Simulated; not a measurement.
`CC[Si](F)(F)F` + H₂ → `C[Si](F)(F)F` + CH₄ at 500 K and 1 bar (hydrogenolysis of a C–C bond).

Program: an electronic-structure code. Geometries: PBE0-D4/def2-TZVP. ΔE: electronic, gas phase. CCSD(T)/CBS adds triple-zeta CCSD(T) − MP2 to the extrapolated MP2 energy (def2 sets, frozen cores). This one scheme is used for every species. Each species was taken in one conformer, which may not be the lowest.

| species | CCSD(T)/CBS energy (Eh) | H − E (kJ/mol) | S (J/(mol·K)) |
| --- | --- | --- | --- |
| `CC[Si](F)(F)F` | -667.80639 | 246.6 | 424.7 |
| H₂ | -1.17544 | 41.0 | 145.5 |
| `C[Si](F)(F)F` | -628.55041 | 161.6 | 369.7 |
| CH₄ | -40.46206 | 135.6 | 206.8 |

H − E and S are ideal-gas, rigid-rotor, harmonic terms from PBE0-D4/def2-TZVP, for one conformer and one mirror image of each species. For small species the MP2-based limit differs from directly extrapolated CCSD(T) by up to some mEh (0.8 for H₂); such offsets cancel only in part. 1 Eh = 2625.50 kJ/mol, R = 8.31446 J/(mol·K).

By hand: ΔE, ΔH, ΔS and ΔG.

ΔE = (-628.55041) + (-40.46206) − (-667.80639) − (-1.17544) = -0.03064 Eh = -80.4 kJ/mol. Δ(H − E) = 161.6 + 135.6 − 246.6 − 41.0 = 9.6, so ΔH = -70.8 kJ/mol. ΔS = 369.7 + 206.8 − 424.7 − 145.5 = 6.3 J/(mol·K). ΔG = -70.8 − 500 × (6.3)/1000 = -74.0 kJ/mol.

By hand: the equilibrium constant, and the temperature at which ΔG would vanish if ΔH and ΔS stayed fixed.

log₁₀ K = −ΔG/(RT ln 10) = 7.7. ΔH and −TΔS have one sign here, so there is no such temperature.

The number of gas molecules stays the same, so ΔS is small and ΔH decides. A doubt of 5 kJ/mol in ΔE shifts log₁₀ K by 0.5 here. Other conformers and mirror images would add mixing entropy, several J/(mol·K) or more a flexible species. These are equilibria of isolated gas molecules and say nothing of rates. Largest T1 diagnostic: 0.011 (customary marks: 0.02 for closed shells, 0.045 for open ones).

ΔS is within the doubt of such terms, so its sign, and with it that verdict, could turn.

Wall times of runs on species here (2 to 11 atoms): PBE0-D4/def2-TZVP relaxation (4 runs), 0.15 to 17 s each; PBE0-D4/def2-TZVP vibrational analysis (4 runs), 0.15 s to 2.1 min each. They ran on 2 to 4 threads of Intel Xeon Platinum 8488C (where recorded). Some hosts were shared with other jobs. The program was a development build.
